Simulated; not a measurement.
Tc III, 41 electrons, occupied as [Kr] 4d4.5 5d0.5 (fractional occupations, a model configuration). Method: scalar-relativistic Kohn-Sham, LDA (Slater exchange, VWN5 correlation), spin-polarised, spherical densities, point nucleus; open shells are filled with parallel spins first (spin-orbit coupling, left out, can overturn this in heavy ions); computed with a radial shooting solver on a logarithmic mesh with Libxc functionals.

Normalised radial functions P(r) = r R(r), r in bohr:

r,4s down,5d up
0.003916,0.1193,0.0000
0.005265,0.1483,0.0000
0.007135,0.1808,0.0001
0.00967,0.2125,0.0002
0.013,0.2361,0.0004
0.01762,0.2420,0.0009
0.02388,0.2136,0.0021
0.03236,0.1340,0.0046
0.04351,-0.0014,0.0094
0.05897,-0.1848,0.0190
0.07992,-0.3527,0.0360
0.1075,-0.3983,0.0617
0.1456,-0.2198,0.0960
0.1974,0.1762,0.1286
0.2653,0.5508,0.1386
0.3596,0.5666,0.1016
0.4874,0.0442,0.0057
0.6553,-0.6926,-0.1226
0.8881,-1.1234,-0.2314
1.204,-0.9658,-0.2461
1.618,-0.5236,-0.1337
2.193,-0.1714,0.0925
2.972,-0.0313,0.3482
3.996,-0.0029,0.5041
5.416,-0.0001,0.4666
7.34,0.0000,0.2612
9.868,0.0000,0.0809
13.37,0.0000,0.0111

4s down: eigenvalue -91.592 eV, 3 radial nodes at r = 0.0434, 0.175, 0.496 bohr, <r> = 1.05 bohr, 90 % of the charge inside 1.53 bohr. 5d up: eigenvalue -8.491 eV, 2 radial nodes at r = 0.494, 1.96 bohr, <r> = 4.86 bohr, 90 % of the charge inside 7.03 bohr.

The run behind this needed 0.21 s of wall time on one thread of Arm Neoverse V2. The host was shared with other jobs.
